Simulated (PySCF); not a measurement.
Start geometry of `CSC[SiH3]` from GFN2-xTB (Å):
```
atom  x, y, z in Å
C1     2.296    0.327    0.262
S2     0.795   -0.057    1.213
C3    -0.423    0.002   -0.136
Si4   -2.170   -0.369    0.531
H5     2.197    1.310   -0.191
H6     2.448   -0.432   -0.500
H7     3.123    0.321    0.964
H8    -0.121   -0.730   -0.885
H9    -0.372    0.995   -0.582
H10   -2.520    0.639    1.528
H11   -2.179   -1.709    1.113
H12   -3.074   -0.297   -0.621
```

Problem. What comes out of this run: PBE0-D3(BJ)/def2-SVP geometry optimisation, gas phase in PySCF?

Solution. 
```
atom  x, y, z in Å
C1     2.387    0.275    0.353
S2     0.870   -0.088    1.259
C3    -0.333   -0.027   -0.085
Si4   -2.078   -0.398    0.546
H5     2.345    1.269   -0.117
H6     2.588   -0.488   -0.415
H7     3.208    0.264    1.083
H8    -0.080   -0.768   -0.864
H9    -0.336    0.970   -0.558
H10   -2.483    0.608    1.571
H11   -2.130   -1.763    1.149
H12   -3.026   -0.334   -0.608
```

The energy falls by 1.7 kcal/mol over 4 energy and gradient evaluations, the largest force component goes from 0.0178 to 3.6e-04 Eh/bohr, and the atoms move by 0.041 Å rms after alignment. Among the bonds, Si4–H10 and Si4–H11 change most and about equally (+0.032 Å). Bonds longer at the end by more than 0.005 Å: 8 of 11; shorter: 3. Among the angles that change most is S2–C3–H9, from 107.5° to 110.6°. Rotational constants go from 14673, 1883, 1739 to 14866, 1880, 1741 MHz. The orientation of the end geometry is arbitrary; only internal coordinates are fixed.

The run used 104 basis functions and 25 SCF cycles in all. Time: 10 s wall; peak memory 0.54 GiB. Hardware: one thread of an Arm Neoverse V1, shared host with 32 logical CPUs at a one-minute load of 11.

Not checked by PBE0-D3(BJ)/def2-SVP frequencies. The numbers are those of one conformer.
